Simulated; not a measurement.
```yaml
crystal:
  periodic: [false, false, false]
  atoms:
    - {symbol: Be, position_ang: [-2.108153, 0.503241, -1.188331]}
    - {symbol: Be, position_ang: [-1.432455, 2.025767, 1.198942]}
    - {symbol: Be, position_ang: [0.088703, -0.016495, 0.802907]}
    - {symbol: Be, position_ang: [3.267518, -2.511788, -0.085054]}
    - {symbol: Be, position_ang: [0.235557, -0.092599, -1.375555]}
    - {symbol: O, position_ang: [-1.025023, -0.639981, -0.306613]}
    - {symbol: O, position_ang: [-0.720580, 0.949388, -2.069725]}
    - {symbol: O, position_ang: [-2.372963, 1.606158, 0.007562]}
    - {symbol: O, position_ang: [1.086451, -1.200202, -2.208586]}
    - {symbol: O, position_ang: [2.690958, -1.783707, 1.227285]}
    - {symbol: H, position_ang: [-3.186091, -0.054027, -1.854587]}
    - {symbol: H, position_ang: [-2.488606, 0.906039, 3.230668]}
    - {symbol: H, position_ang: [-1.655304, 3.029095, 2.102081]}
    - {symbol: H, position_ang: [-0.060832, 3.576005, 0.242518]}
    - {symbol: H, position_ang: [0.605194, -0.975756, 1.706826]}
    - {symbol: H, position_ang: [-0.313694, 1.159118, 1.504926]}
    - {symbol: H, position_ang: [2.238518, -2.758398, -1.024340]}
    - {symbol: H, position_ang: [4.592357, -2.824389, -0.148372]}
    - {symbol: H, position_ang: [1.077570, 0.384531, -0.252813]}
    - {symbol: H, position_ang: [-1.362158, -1.546298, -0.201724]}
    - {symbol: H, position_ang: [-0.723259, 1.349364, -2.949667]}
    - {symbol: H, position_ang: [0.101609, 3.105383, -0.348069]}
    - {symbol: H, position_ang: [-3.223365, 2.075081, -0.038189]}
    - {symbol: H, position_ang: [-2.707371, 0.166547, 3.238535]}
    - {symbol: H, position_ang: [1.683478, -1.906339, -1.646948]}
    - {symbol: H, position_ang: [0.687783, -1.662902, -2.969171]}
    - {symbol: H, position_ang: [1.709249, -1.367912, 1.401178]}
    - {symbol: H, position_ang: [3.292505, -1.533622, 1.951913]}
basis:
  gaussian: {orbitals: "6-31G*"}
total_charge: 1
magnetization: {spin_polarized: true, initial_magnetization: 1}
hamiltonian: {xc: {name: HF}}
correlation: {method: mp2, frozen_orbitals: {Be: 9}}
scf: {omitted_lower_state_checks: [starts]}
```

```sh
$ dft run in.yaml --threads 4 --pin off --events-out ev --progress --plain --max-ram 4787MiB
```

Shortened log:

```
Functional definition: HF
Error: "frozen_orbitals" has no count for O
```

Q: What is wrong with this run?

A: Frozen orbitals are typed for one element alone, and the program wants a count for each (the count typed has to fit that element's core, too). The program refused the input.

Timing: the calculation behind this (28 atoms in its input) lasted 0.05 s of wall time on 4 threads of AMD EPYC 9R45. The host was shared, and the program was a development build.
